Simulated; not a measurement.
The pair A = H2O (SMILES O) (first 3 atoms), B = CHF3 (SMILES FC(F)F); geometry from B3LYP-D3(BJ)/def2-TZVP.
(charge 0, multiplicity 1):
```xyz
8

O      0.208    -0.057     0.033
H      0.331     0.773    -0.439
H      0.694    -0.718    -0.472
F      0.616     1.141     3.667
C      0.225    -0.089     3.290
F     -0.899    -0.393     3.962
F      1.180    -0.961     3.660
H      0.064    -0.128     2.213
```

Cores are frozen in the correlated methods. MP2 and its Hartree–Fock in aug-cc-pVQZ are density fitted.

Programs: an electronic-structure code (Gaussian basis) for Hartree–Fock, density functionals and correlated methods. Values without a source in brackets are computed.

Total energies (hartree), monomers frozen at their geometry in the pair:

```csv
structure,HF/aug-cc-pVQZ,B3LYP/def2-TZVPPD,MP2/aug-cc-pVQZ
AB,-413.0030571,-414.8702985,-414.2969930
A in the pair's basis,-76.0655796,-76.4694616,-76.3519082
B in the pair's basis,-336.9329926,-338.3962517,-337.9395678
A,-76.0655514,-76.4694362,-76.3517418
B,-336.9329484,-338.3961874,-337.9393860
```

### Question
Work out the interaction energy without and with the counterpoise correction, and the superposition error, for each level.

### Answer

E(AB) − E(A) − E(B), times 627.509 kcal/mol, with the monomers in their own basis and then in the pair's basis:
- HF/aug-cc-pVQZ: -2.86 uncorrected, -2.81 corrected; the monomers gain 0.05 kcal/mol from borrowed functions
- B3LYP/def2-TZVPPD: -2.93 uncorrected, -2.88 corrected; the monomers gain 0.06 kcal/mol from borrowed functions
- MP2/aug-cc-pVQZ: -3.68 uncorrected, -3.46 corrected; the monomers gain 0.22 kcal/mol from borrowed functions

The program is a first-principles code.
